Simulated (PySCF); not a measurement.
Ionisation of `OC(C(F)(F)F)C(F)(F)F` (C3H2F6O)

Molecule: `OC(C(F)(F)F)C(F)(F)F` (C3H2F6O). Coordinates in Å; atoms count from 1 in this order:
```
O    -1.2388    0.2542    1.0167
C    -0.4582   -0.0211   -0.0914
C     0.2160    1.2878   -0.4991
F    -0.7043    2.1560   -0.9061
F     0.8862    1.8344    0.5035
F     1.0617    1.0773   -1.5083
C     0.5360   -1.1471    0.2080
F     1.1231   -1.5903   -0.8978
F    -0.1486   -2.1686    0.7473
F     1.4734   -0.7901    1.0730
H    -1.7016   -0.5510    1.2740
H    -1.0387   -0.3524   -0.9748
```

These are calculated values, PBE0-D3(BJ)/ma-def2-SVP in PySCF (grid level 2) at geometries from PBE0-D3(BJ)/def2-SVP. Thermal corrections: GFN2-xTB frequencies, unscaled, ideal gas at 298.15 K and 1 bar, quasi-RRHO entropy. These were taken at the GFN2-xTB minima.

Frontier levels of the parent: HOMO -9.68 eV, LUMO -0.14 eV.

Oxidation to the radical cation:
- Vertical ionisation energy (electronic): 12.20 eV
- Adiabatic ionisation energy (with zero-point energy): 11.50 eV
- Adiabatic, electronic part: 11.54 eV
- Vertical gap at the product's structure: 10.71 eV
- Inner reorganisation energy (four-point): 1487 meV
- Relaxation of product / of parent: 658 / 829 meV
- ⟨S²⟩ of the product: 0.754
- Largest spin populations: O1 0.41, C2 0.12, C3 0.10, C7 0.10
- Largest changes of atomic charge: O1 0.29, F6 0.09, F9 0.09
- Distances that move most (Å): C2–C3 1.528 → 1.660; C2–C7 1.532 → 1.659; O1–C2 1.383 → 1.322; C3–F6 1.333 → 1.298
- Potential in acetonitrile: 8.95 V absolute, 4.47 V against Fc+/Fc computed at 4.48 V (solvation -28 → -272 kJ/mol)

Solvents are IEF-PCM continua (electrostatics only, gas-phase structures); absolute potentials refer to an electron at rest in vacuum. Fc+/Fc in acetonitrile, 4.48 V, is PBE0-D3(BJ)/ma-def2-SVP on PBE0-D3(BJ)/def2-SVP structures with GFN2-xTB thermal terms. Benchmark calculations put it near 5.0 V in acetonitrile and DMSO, so it is about 0.5 V low, and the value against it can read up to that much too high.

Measured values (NIST Chemistry WebBook, evaluated or the median of agreeing entries): vertical ionisation energy 12.23 eV (computed 12.20, difference -0.03); adiabatic ionisation energy 11.94 eV (computed 11.50, difference -0.44).

Known limits: ma-def2-SVP is a small basis, whose errors can reach tens of kJ/mol.

Structures, frequencies and single points took 9.5 min of wall time on 1 thread of Arm Neoverse N1 (shared host), launched as `OMP_NUM_THREADS=1 python redox_run.py task.json out`.
